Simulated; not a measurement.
All-electron atom: Lr3+ in [Rn] 5f14. Calculated with a radial shooting solver on a logarithmic mesh with Libxc functionals: scalar-relativistic Kohn-Sham, PBE, spin-polarised, spherical densities, finite nucleus; Fermi nuclear charge, rms radius 5.95 fm (estimated from 0.836 A^(1/3) + 0.57 fm).

Normalised radial functions P(r) = r R(r), r in bohr:

| r | 5d | 5f |
|---|---|---|
| 0.001975 | 0.0003 | 0.0000 |
| 0.003141 | 0.0010 | 0.0000 |
| 0.005036 | 0.0034 | 0.0000 |
| 0.008009 | 0.0110 | 0.0001 |
| 0.01274 | 0.0342 | 0.0007 |
| 0.02042 | 0.0997 | 0.0035 |
| 0.03248 | 0.2471 | 0.0162 |
| 0.05165 | 0.4767 | 0.0637 |
| 0.08281 | 0.5610 | 0.2048 |
| 0.1317 | 0.0326 | 0.4573 |
| 0.2095 | -0.7671 | 0.5793 |
| 0.3358 | -0.1945 | 0.0760 |
| 0.5341 | 1.2363 | -0.8153 |
| 0.8494 | 1.1084 | -1.0752 |
| 1.362 | 0.2810 | -0.6510 |
| 2.166 | 0.0204 | -0.2300 |
| 3.445 | 0.0003 | -0.0419 |
| 5.522 | 0.0000 | -0.0023 |
| 8.783 | 0.0000 | 0.0000 |

5d: eigenvalue -183.93 eV, 2 radial nodes at r = 0.134, 0.357 bohr, <r> = 0.702 bohr, 90 % of the charge inside 1.02 bohr. 5f: eigenvalue -37.579 eV, 1 radial node at r = 0.350 bohr, <r> = 0.982 bohr, 90 % of the charge inside 1.55 bohr.

The calculation behind this needed 0.36 s (wall time) on one thread (processor not recorded).
